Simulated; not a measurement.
Q: Predict a relaxed structure of fac-V(acnac)3 (C15H24N3O3V), charge 0, triplet, at PBE-D4/def2-SVP.

A: 
Cartesian coordinates in Å:
```
V 0.244 0.142 0.019
O 0.354 1.672 -1.211
C 0.623 1.669 -2.475
C 0.174 2.899 -3.229
C 1.309 0.639 -3.135
C 1.895 -0.477 -2.461
C 2.897 -1.318 -3.221
N 1.625 -0.746 -1.193
H 0.423 2.858 -4.306
H -0.923 3.023 -3.111
H 0.642 3.800 -2.780
H 1.529 0.765 -4.204
H 2.547 -1.517 -4.254
H 3.083 -2.288 -2.720
H 3.866 -0.782 -3.308
H 2.196 -1.508 -0.805
O -1.149 1.014 1.100
C -2.432 0.926 1.053
C -3.176 1.746 2.082
C -3.141 0.136 0.124
C -2.536 -0.642 -0.893
C -3.420 -1.403 -1.858
N -1.212 -0.727 -1.042
H -4.274 1.627 2.016
H -2.838 1.459 3.099
H -2.919 2.819 1.957
H -4.239 0.142 0.177
H -4.496 -1.244 -1.655
H -3.214 -2.494 -1.803
H -3.214 -1.087 -2.903
H -0.932 -1.311 -1.842
O 1.646 0.885 1.234
C 1.896 0.642 2.465
C 2.787 1.641 3.168
C 1.429 -0.502 3.153
C 0.705 -1.544 2.528
C 0.408 -2.803 3.315
N 0.286 -1.472 1.265
H 3.016 1.354 4.211
H 3.734 1.755 2.602
H 2.295 2.636 3.164
H 1.729 -0.637 4.201
H 0.778 -2.745 4.355
H 0.878 -3.685 2.830
H -0.686 -2.991 3.343
H -0.190 -2.326 0.950
```
The metal has 6 neighbours: O 1.97 Å, N 2.04 Å, O 1.97 Å, N 2.00 Å, O 2.00 Å, N 2.04 Å. This is one stationary point.

Single mean-field runs in def2-SVP are fitted with def2-universal-jkfit.

The PBE-D4/def2-SVP relaxation behind this (46 atoms in its input) took 1.9 min of wall time on one NVIDIA H100 GPU, with 2 threads of AMD EPYC 7R13. The command was `dft run in.yaml --threads 2 --pin off --events-out ev --progress --plain --max-ram 20480MiB --backend cuda --devices 0, --max-vram 18GiB`. The host and GPU were shared, and the program was a development build.
